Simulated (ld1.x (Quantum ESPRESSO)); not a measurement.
Mg (Z = 12) PAW: all-electron and pseudo phase curves

```
Element                 : magnesium (Mg)
Generator               : ld1.x (Quantum ESPRESSO) 7.5
Type                    : PAW
Functional              : Wu–Cohen
Relativity              : non-relativistic
Frozen core             : [He] 2s2
Valence charge          : 8
Reference configuration : 2p6 3s2 3p0
Partial waves           : 3s (bound): rcut 2.05, rcutus 2.25 bohr; 3s channel at 0.3 Ry: rcut 2.05, rcutus 2.25 bohr; 2p (bound): rcut 1.25, rcutus 1.55 bohr; 3p (bound, empty): rcut 1.25, rcutus 1.55 bohr; 3d channel at -0.05 Ry: rcut 1.55, rcutus 1.90 bohr; 3d channel at 2.55 Ry: rcut 1.55, rcutus 1.90 bohr
Local potential         : all-electron potential smoothed inside 1.45 bohr (lloc = -2)
Core correction         : Bessel-smoothed model core inside 1.45 bohr
Augmentation charge     : GAUSS, radius 1.20 bohr
```

The phase is arctan(r·u′/u) with u = r·R(r), unwrapped; energies in Ry, scanned from -5 to 5 Ry. A pole is an energy at which the radial function vanishes at the test radius. The pseudo phase is shifted by a multiple of π to meet the all-electron one at the reference energy, and phase errors are pseudo minus all-electron; the curves can meet again beyond the range given. Levels narrower than the energy grid can be missing from the lists of poles.

| channel | radius (bohr) | reference energy (Ry) | poles, all-electron | poles, pseudo | unbroken range about the reference energy with phases within 0.05 rad | phase error 1 Ry above the reference energy (rad) |
| --- | --- | --- | --- | --- | --- | --- |
| s | 2.45 | -0.34 | 1.94 | 1.93 | below 3.6 | -0.000 |
| p | 2.45 | -0.10 | -3.41, 2.69 | -3.41, 2.70 | the whole range | +0.001 |
| d | 2.45 | -0.05 | 3.10 | 3.10 | the whole range | +0.000 |

Phases in the s channel:

```tsv
E (Ry)	all-electron	pseudo
-5.00	1.374	1.371
-4.48	1.359	1.357
-3.96	1.342	1.341
-3.44	1.320	1.319
-2.92	1.291	1.290
-2.40	1.250	1.249
-1.88	1.186	1.186
-1.36	1.075	1.075
-0.84	0.827	0.827
-0.32	0.101	0.101
0.20	-0.915	-0.915
0.72	-1.302	-1.302
1.24	-1.459	-1.459
1.76	-1.547	-1.548
2.28	-1.609	-1.612
2.80	-1.663	-1.671
3.32	-1.718	-1.741
3.84	-1.785	-1.867
4.36	-1.885	-2.541
4.88	-2.075	-4.519
```

The run behind this took 0.81 s of wall time on one thread (processor not recorded).
